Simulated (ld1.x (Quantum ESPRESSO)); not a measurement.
# PBEsol TM dataset for Hf (Z = 72), fully relativistic all-electron reference.

Input for ld1.x (Quantum ESPRESSO) 7.5:

```
&input
   title='Hf', zed=72., rel=2, dft='PBESOL', iswitch=3,
   config='[Xe] 4f14 5d2 6s2 6p0', rel_dist='average',
   nld=7, rlderiv=3.05, eminld=-7.0, emaxld=5.0, deld=0.02
 /
 &inputp
   pseudotype=2, tm=.true., lloc=-1, rcloc=1.10,
   nlcc=.true.,
   file_pseudopw='Hf.UPF', file_wfcaegen='ae.wfc', file_wfcncgen='nc.wfc', file_beta='beta', file_chi='chi'
 /
4
5S  1  0   2.00   0.00  1.70  1.70  0.0
5P  2  1   6.00   0.00  1.40  1.40  0.0
5D  3  2   2.00   0.00  2.80  2.80  0.0
4F  4  3  14.00   0.00  1.05  1.05  0.0
 &test
   configts(1)='4f14 5s2 5p6 5d2 6s2 6p0'
 /
```

Command:

```bash
ld1.x < Hf.in > Hf.out
```

The program printed (shortened: banner, matrices, multipoles, cross overlaps and the repeated all-electron block are left out):

```
[... start of the log left out ...]

      Wfc   5D  rcut= 2.782  Using Troullier-Martins method

      Wfc   4F  rcut= 1.050  Using Troullier-Martins method

      Wfc   4F  rcut= 1.050  Using Troullier-Martins method

       Warning: n=2, l=0 expected 1 nodes, found 2
       Setting wfc to zero for this iteration
       (This warning will only be printed once per wavefunction)

     ------------------- End of pseudopotential generation -------------------

     Computing logarithmic derivative in   3.05599

       Warning: n=4, l=3 expected 0 nodes, found 1
       Setting wfc to zero for this iteration
       (This warning will only be printed once per wavefunction)

       Warning: n=1, l=0 expected 0 nodes, found 2
       Setting wfc to zero for this iteration
       (This warning will only be printed once per wavefunction)

       Warning: n=2, l=1 expected 0 nodes, found 1
       Setting wfc to zero for this iteration
       (This warning will only be printed once per wavefunction)

     [... 2 repeated lines left out ...]
       (This warning will only be printed once per wavefunction)

 %%%%%%%%%%%%%%%%%%%%%%%%%%%%%%%%%%%%%%%%%%%%%%%%%%%%%%%%%%%%%%%%%%%%%%%%%%%%%%
     Error in routine run_pseudo (1):
     Errors in PS-KS equation
 %%%%%%%%%%%%%%%%%%%%%%%%%%%%%%%%%%%%%%%%%%%%%%%%%%%%%%%%%%%%%%%%%%%%%%%%%%%%%%

     stopping ...
```

The run stopped because the pseudo-atom solver did not find the valence states with the expected number of nodes, which is the usual sign of a ghost state.

The run took about 1.2 s on one core of a shared server CPU.
